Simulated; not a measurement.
A search over several starts for the lowest SCF solution of Fe(PH3)2(CO)3 (C₃H₆FeO₃P₂) at the given spin, in a small basis.

```yaml
crystal:
  periodic: [false, false, false]
  atoms:
    - {symbol: Fe, position_ang: [0.001026, 0.003104, -0.001330]}
    - {symbol: P, position_ang: [-0.002237, -0.004645, 2.170825]}
    - {symbol: H, position_ang: [0.704909, 1.006343, 2.879694]}
    - {symbol: H, position_ang: [0.519969, -1.129019, 2.869132]}
    - {symbol: H, position_ang: [-1.236549, 0.098705, 2.871130]}
    - {symbol: P, position_ang: [-0.004685, 0.002575, -2.173147]}
    - {symbol: H, position_ang: [0.639854, -1.053325, -2.876190]}
    - {symbol: H, position_ang: [0.583007, 1.089406, -2.878847]}
    - {symbol: H, position_ang: [-1.243921, -0.031281, -2.871530]}
    - {symbol: C, position_ang: [1.768086, -0.008632, -0.001130]}
    - {symbol: O, position_ang: [2.930201, -0.017528, -0.000932]}
    - {symbol: C, position_ang: [-0.866330, 1.543095, 0.003748]}
    - {symbol: O, position_ang: [-1.436816, 2.555589, 0.009774]}
    - {symbol: C, position_ang: [-0.888262, -1.523567, -0.001672]}
    - {symbol: O, position_ang: [-1.468264, -2.530821, 0.000473]}
basis:
  gaussian: {orbitals: def2-SVP, initial_orbitals: start.molden}
hamiltonian: {xc: pbe, dispersion: d4}
output: {orbitals: {seedname: orbitals}}
```

The file start.molden holds the orbitals of an earlier run on this structure, at another level or in another basis.

```sh
$ dft run in.yaml --threads 4 --pin off --events-out ev --progress --plain --max-ram 8704MiB
```

It prints (some lines left out):

```
Functional definition: PBE
2045 factors; their error is unknown
mean field evaluation 1: about -62275.3317 eV, gradient 8.2e0 eV
mean field evaluation 2: about -62275.4354 eV, gradient 1.1e-1 eV
mean field evaluation 4: about -62275.3841 eV, gradient 2.3e-4 eV
mean field evaluation 8: about -62253.0053 eV, gradient 1.2e2 eV
mean field -62275.38408318 eV, -2288.5781532853 hartree, gradient 7.0e-6 eV, S^2 0.000000; 1 other end points of the search recorded, 0 dependent functions left out
reference -62275.38412808 eV, -2288.5781549356 hartree; 52, 52 occupied and 129, 129 virtual orbitals, 2045 factors
Total energy: -62275.97166869 eV, -2288.5997466547 hartree
```

Run time 5.5 s (4 threads of Arm Neoverse N1 on a shared host).
